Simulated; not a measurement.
Md29+, configuration [Xe] 4f14 5d4.

Calculated with a radial shooting solver on a logarithmic mesh with Libxc functionals: scalar-relativistic Kohn-Sham, LB94 model potential, spin-polarised, spherical densities, finite nucleus; open shells are filled with parallel spins first (spin-orbit coupling, left out, can overturn this in heavy ions); Fermi nuclear charge, rms radius 5.89 fm (estimated from 0.836 A^(1/3) + 0.57 fm).

Energy parts (eV):
part                   energy
kinetic            1183670.90
electron-nucleus  -2419149.75
Hartree             290251.55
(The LB94 potential has no energy functional, so no total or exchange-correlation energy is given.)

Orbitals (lengths in bohr, moments of r in powers of bohr; <r^-3> diverges for s and p1/2):
orbital  occ.  eigenvalue (eV)      <r>  <r^-3>
1s up       1        -147492.5  0.01179       -
1s down     1        -147492.6  0.01179       -
2s up       1        -29324.30  0.04942       -
2s down     1        -29323.86  0.04942       -
2p up       3        -23631.86  0.04742   71880
2p down     3        -23631.48  0.04742   71880
3s up       1        -8241.647   0.1278       -
3s down     1        -8241.006   0.1278       -
3p up       3        -6694.174   0.1342   18130
3p down     3        -6693.602   0.1342   18120
3d up       5        -5542.057   0.1227    1831
3d down     5        -5541.041   0.1227    1831
4s up       1        -2799.444   0.2735       -
4s down     1        -2798.219   0.2737       -
4p up       3        -2294.172   0.2982    5044
4p down     3        -2293.364   0.2984    5035
4d up       5        -1853.702   0.3067   477.0
4d down     5        -1853.088   0.3070   476.1
4f up       7        -1414.232   0.2934   112.2
4f down     7        -1413.757   0.2936   112.0
5s up       1        -1226.922   0.5323       -
5s down     1        -1226.882   0.5310       -
5p up       3        -1048.772   0.5890    1549
5p down     3        -1047.507   0.5873    1567
5d up       4        -879.5267   0.6391   140.1
5d down     0        -877.4535   0.6371   142.1

The highest occupied level is 5d up at -879.53 eV. For comparison, the ionisation energy in NIST's Atomic Spectra Database is 885 eV (theoretical). In exact Kohn-Sham theory the highest level is minus the ionisation energy, but local and semilocal functionals leave it too shallow, through self-interaction and a potential that decays too fast; potentials with the right tail come closer. Summed over all electrons, <r^2> = 8.393 bohr^2, which gives a Langevin (diamagnetic) susceptibility term of -6.65 x 10^-6 cm^3/mol.

Timing: the run behind this took 0.31 s of wall time on one thread (processor not recorded).
